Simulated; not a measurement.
C2H6OSiZn, SMILES `O[SiH]1C[CH2][Zn]1` at its PBE0-D4/def2-TZVP geometry, where that method's forces vanish. Charge 0, multiplicity 1.

```xyz
11

O     2.3453    0.6242    0.6111
Si    0.7425    0.3928    0.9637
C    -0.3178    0.0971   -0.6541
C    -1.3199   -1.0474   -0.5663
Zn   -0.4527   -1.6713    1.1750
H     2.7331    1.4538    0.8915
H     0.2774    1.6370    1.6682
H     0.4308   -0.0820   -1.4322
H    -0.8043    1.0580   -0.8613
H    -1.2901   -1.7396   -1.4043
H    -2.3444   -0.7226   -0.3912
```

What forces (eV/Å) does B3LYP-D4/def2-TZVPP give on these atoms in the Gaussian-basis code of the program? (Estimate.)

The program gave:
```
O1   0.098  0.035 -0.021
Si2 -0.058  0.139  0.151
C3   0.050  0.136 -0.193
C4  -0.214 -0.008 -0.230
Zn5  0.012 -0.224  0.224
H6   0.072  0.019 -0.008
H7   0.016 -0.054 -0.036
H8  -0.058  0.009  0.040
H9   0.024 -0.057  0.019
H10 -0.005  0.036  0.068
H11  0.065 -0.032 -0.013
```

B3LYP here is the variant with VWN-RPA as its local correlation; programs differ in this.

Wall-clock times of runs on this molecule (11 atoms): PBE0-D4/def2-TZVPP single point, 4.2 s; B3LYP-D4/def2-TZVPP single point, 6.5 s; PBE0-D4/def2-TZVP relaxation, 2.1 min; PBE0-D4/def2-TZVP vibrational analysis, 3.3 min. They ran on 4 threads of AMD EPYC 7B13. The hosts were shared with other jobs. The program was a development build.
